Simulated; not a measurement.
The gradient vanishes at this geometry of Ti(OH)4 (point group C1).

```xyz
9

Ti     0.3688     0.0087     0.1014
O      1.6796     0.0119    -1.1556
H      2.5743    -0.0018    -1.4917
O      0.6839     0.1206     1.8795
H      0.7208     0.3188     2.8132
O     -1.2928     0.9840    -0.5486
H     -1.5259     0.8804    -1.4819
O     -1.2226    -1.1757    -0.3547
H     -1.9861    -1.1468     0.2383
```
Charge 0, spin multiplicity 3.

### Question
A frequency calculation with B3LYP (VWN5)/def2-TZVP, unrestricted follows. What does it show?

### Answer
Minimum. Harmonic wavenumbers (cm⁻¹): 85, 112, 139, 140, 164, 252, 282, 308, 330, 349, 424, 503, 537, 592, 659, 726, 775, 3784, 3792, 3932, 3937. At this level the state lies 337.9 kJ/mol above the end found at multiplicity 1. At this point <S²> = 2.01.
